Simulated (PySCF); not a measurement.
C5H10AsN.
SMILES: `C[As](C)CCC#N`

The closed-shell SCF was solved with PySCF and density fitting under several settings on one GFN2-xTB geometry (grid level 2 and gas phase unless stated).

| settings | basis functions | SCF cycles | E (Eh) | HOMO (eV) | LUMO (eV) | dipole (D) |
| --- | --- | --- | --- | --- | --- | --- |
| PBE0/pcSseg-1 | 193 | 12 | -2486.3206 | -7.06 | 0.33 | 4.03 |
| PBE0/def2-SVPD | 238 | 12 | -2486.1402 | -7.03 | 0.16 | 4.10 |
| HF/def2-SVPD | 238 | 12 | -2483.3484 | -9.46 | 2.44 | 4.21 |
| OLYP/pcSseg-1, damping 0.3 at the start, DIIS from the seventh cycle | 193 | 20 | -2487.4374 | -5.80 | -0.30 | 3.90 |
| KT2/def2-SVPD, fitting basis def2-universal-jkfit, start guess vsap | 238 | 17 | -2500.0064 | -6.04 | -0.81 | 4.06 |
| HSE06/def2-SVPD, level shift 0.3 Eh | 238 | 13 | -2486.1505 | -6.63 | -0.21 | 4.10 |
| HCTH407/pcSseg-1 | 193 | 14 | -2488.1152 | -6.09 | -0.62 | 3.93 |

Problem. Estimate the row for these settings: BHandHLYP/pcseg-1.

Solution. 
```tsv
settings	basis functions	SCF cycles	E (Eh)	HOMO (eV)	LUMO (eV)	dipole (D)
BHandHLYP/pcseg-1	161	11	-2486.6678	-8.04	1.26	4.09
```

Problem. Over all rows, what range does the HOMO–LUMO gap span?

Solution. From 5.23 eV (KT2/def2-SVPD, fitting basis def2-universal-jkfit, start guess vsap) to 11.90 eV (HF/def2-SVPD). The functional of the narrowest has no exact exchange, that of the widest 100 % exact exchange.

Problem. And the dipole moment?

Solution. From 3.90 D (OLYP/pcSseg-1, damping 0.3 at the start, DIIS from the seventh cycle) to 4.21 D (HF/def2-SVPD); the largest is 1.08 times the smallest, and the median is 4.07 D.

Problem. Compare two rows with the functional PBE0: PBE0/pcSseg-1 and PBE0/def2-SVPD. Which energy is lower, and by how much?

Solution. PBE0/pcSseg-1 (193 functions) lies 0.1804 Eh or 113 kcal/mol below PBE0/def2-SVPD (238 functions). The smaller set gives the lower energy; the two sets aren't nested, so the variational bound doesn't order them by size.

Cycle counts include a coarse-grid stage where the run had one. KT2 was designed for NMR shieldings or shifts; total energies of different functionals aren't comparable.

Conformer computed: `[CH3:1][As:2]([CH3:3])[CH2:4][CH2:5][C:6]#[N:7]`: C1–As2–C4–C5 79°, As2–C4–C5–C6 180°.

One conformer stands for the species.

Cost: 8 timed runs behind this (inputs of 17 atoms) took 65 s to 2.3 min of wall time each (median 98 s), on one thread of Arm Neoverse N1. Of these: PBE0/pcSseg-1 NMR shielding, 65 s; HCTH407/pcSseg-1 indirect spin-spin coupling, 70 s; TDDFT PBE0/def2-SVPD, 96 s; OLYP/pcSseg-1 NMR shielding, 1.7 min; KT2/def2-SVPD indirect spin-spin coupling, 1.9 min; HSE06/def2-SVPD NMR shielding, 2.3 min. Each time covers all that its run computed. The hosts were shared with other jobs, which can slow a run.
